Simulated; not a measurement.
Two isomers of CH6BGeNO: A = `OB/C=[N]/[GeH3]`, B = `OC1N[B]1[GeH3]`.

Computed with an electronic-structure code on PBE0-D4/def2-TZVP structures; ΔE is electronic, products minus reactants. CCSD(T)/CBS is the MP2 limit (def2-TZVPP, def2-QZVPP) plus CCSD(T) − MP2 in def2-TZVPP, frozen cores. Functionals use def2-TZVPP. B3LYP here is the variant with VWN-RPA as its local correlation; programs differ in this. For Ge outer-core shells are correlated without core-valence functions, which leaves a few kJ/mol of doubt a bond. Scalar relativity is left out up to krypton. Each species was taken in one conformer, which may not be the lowest.

A:

Z-matrix (Å, degrees):
```
Ge
N 1 1.866
H 1 1.546 2 110.2
H 1 1.535 2 107.4 3 -120.9
H 1 1.535 2 107.5 3 120.9
C 2 1.272 1 119.7 3 -0.1
B 6 1.575 2 119.7 1 -180.0
H 6 1.108 2 122.1 1 0.0
O 7 1.351 6 116.9 2 179.9
H 7 1.198 6 121.4 2 -0.1
H 9 0.960 7 113.6 6 -180.0
```

B:

```xyz
11

O     0.372    2.439   -0.207
C    -0.531    1.439    0.155
N    -1.045    0.574   -0.881
B    -0.270   -0.096    0.000
Ge    0.600   -1.881    0.455
H     1.219    2.041   -0.422
H    -1.266    1.868    0.831
H    -1.620    0.673   -1.701
H     0.225   -2.990   -0.543
H     2.132   -1.732    0.450
H     0.182   -2.334    1.864
```

(1) Which is lower in electronic energy at CCSD(T)/CBS, and by how much? (Estimate.)

(2) Give E(B) − E(A) in kcal/mol with PBE-D4, PBE0-D4, B2PLYP, CCSD(T)/def2-TZVPP, CCSD/def2-TZVPP, ωB97M-V, B3LYP. (Estimate.)

Largest T1 diagnostic: 0.014.

Answers

(1) Computed: A, by 32.9 kcal/mol.

(2) Computed: PBE-D4 26.5, PBE0-D4 26.4, B2PLYP 34.9, CCSD(T)/def2-TZVPP 34.2, CCSD/def2-TZVPP 34.6, ωB97M-V 31.2, B3LYP 34.1. None reverses the order clearly.

In def2-TZVPP, CCSD(T) changes the Hartree–Fock value by −8.5 kcal/mol (the triples alone add −0.4 kcal/mol) and MP2 changes it by −9.6 kcal/mol.

Wall times of runs on species here (11 atoms): PBE-D4/def2-TZVPP single point (2 runs), 2.4 to 2.7 s each; PBE0-D4/def2-TZVPP single point (2 runs), 2.8 to 3.2 s each; wB97M-V/def2-TZVPP single point (2 runs), 11 to 12 s each; MP2/def2-QZVPP single point (2 runs), 23 to 31 s each; PBE0-D4/def2-TZVP relaxation (2 runs), 36 to 42 s each; CCSD(T)/def2-TZVPP single point (2 runs), 3.7 to 4 min each. They ran on 4 threads of Arm Neoverse V1 or Arm Neoverse V2. The hosts were shared, so the times are rough. The program was a development build.
